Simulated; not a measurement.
Reactions of `C#[C][Ti]([Cl])([Cl])[Cl]`.

Computed with an electronic-structure code on PBE0-D4/def2-TZVP structures; ΔE is electronic, products minus reactants. CCSD(T)/CBS is the MP2 limit (def2-TZVPP, def2-QZVPP) plus CCSD(T) − MP2 in def2-TZVPP, frozen cores. This one scheme is used for every species. DFT in def2-TZVPP. B3LYP here is the variant with VWN-RPA as its local correlation; programs differ in this. For Ti outer-core shells are correlated without core-valence functions, which leaves a few kJ/mol of doubt a bond. Scalar relativity is left out up to krypton. One conformer a species, not always the lowest.

```csv
reaction,CCSD(T)/CBS(def2) (eV)
`C#[C][Ti]([Cl])([Cl])[Cl]` + NH₃ → `[NH2][Ti]([Cl])([Cl])[Cl]` + acetylene,-0.56
`C#[C][Ti]([Cl])([Cl])[Cl]` + `C[SiH2]S[SiH](C)Cl` → `C[SiH2][S][Ti]([Cl])([Cl])[Cl]` + `C#C[SiH](C)Cl`,-0.64
`C#[C][Ti]([Cl])([Cl])[Cl]` + HCl → titanium tetrachloride + acetylene,-1.27
`C#[C][Ti]([Cl])([Cl])[Cl]` + H₂O → `[OH][Ti]([Cl])([Cl])[Cl]` + acetylene,?
```

Task: Fill in the missing values. (An estimate is asked.)

Result: the program gave: `C#[C][Ti]([Cl])([Cl])[Cl]` + H₂O → `[OH][Ti]([Cl])([Cl])[Cl]` + acetylene: -1.04 eV.

Largest T1 diagnostic: 0.025, for `[Cl][Ti]([Cl])([Cl])[Cl]`.

Wall-clock times of runs on species here: PBE0-D4/def2-TZVP vibrational analysis (10 runs), 0.8 s to 3.7 min each. They ran on 2 to 4 threads of various AMD EPYC, Arm Neoverse and Intel Xeon processors (where recorded), plus one NVIDIA H100 GPU for one of the runs. Some shared hosts and GPUs; development build.
